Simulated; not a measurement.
The tennessine anion Ts- inside a hard spherical wall (all orbitals vanish at R), configuration held at [Rn] 5f14 6d10 7s2 7p6 and not refilled when levels cross. Method: scalar-relativistic Kohn-Sham, LDA (Slater exchange, Perdew-Wang correlation), spin-polarised, spherical densities, finite nucleus; Fermi nuclear charge, rms radius 6.13 fm (estimated from 0.836 A^(1/3) + 0.57 fm); computed with a radial shooting solver on a logarithmic mesh with Libxc functionals. Eigenvalues in eV for spin up, with the zero of energy where the potential of the charges vanishes at infinity; a dash marks a level that is unbound or too diffuse for the functional's potential to be trusted. A positive occupied level is held by the wall or, in an anion where self-interaction has pushed it up, behind a barrier. The pressure on the wall is -dE/dV.

| R (bohr) | E (hartree) | kinetic (hartree) | e(6p) | e(6d) | e(7s) | e(7p) | e(7d, empty) | e(6f, empty) | pressure (GPa) |
|---|---|---|---|---|---|---|---|---|---|
| 15 | -52863.5003 | 73019.317 | -96.423 | -24.443 | -18.006 | -0.160 | 3.930 | 4.918 | 0.000344 |
| 10 | -52863.4979 | 73019.335 | -96.233 | -24.255 | -17.825 | -0.005 | 5.947 | 8.369 | 0.0508 |
| 7 | -52863.4600 | 73019.552 | -94.946 | -22.992 | -16.646 | 1.043 | 9.433 | 13.450 | 1.92 |
| 6 | -52863.3874 | 73019.916 | -93.475 | -21.564 | -15.349 | 2.300 | 12.296 | 16.541 | 7.78 |
| 5 | -52863.1591 | 73020.964 | -90.505 | -18.720 | -12.822 | 5.090 | 17.900 | 21.398 | 36.9 |
| 4 | -52862.3252 | 73024.613 | -84.159 | -12.805 | -7.504 | 12.144 | 30.858 | 30.389 | 229 |
| 3.5 | -52861.1244 | 73029.814 | -78.071 | -7.256 | -2.144 | 20.041 | 44.415 | 38.521 | 674 |
| 2 | -52824.8328 | 73169.879 | -8.873 | 64.984 | 96.204 | 164.97 | 242.22 | 140.50 | 52800 |
| 1.5 | -52722.7213 | 73513.530 | 95.942 | 197.71 | 318.70 | 454.21 | 580.14 | 316.11 | 421000 |

Cost: 9 timed runs behind this took 0.32 to 0.36 s of wall time each (median 0.33 s), on one thread (processor not recorded).
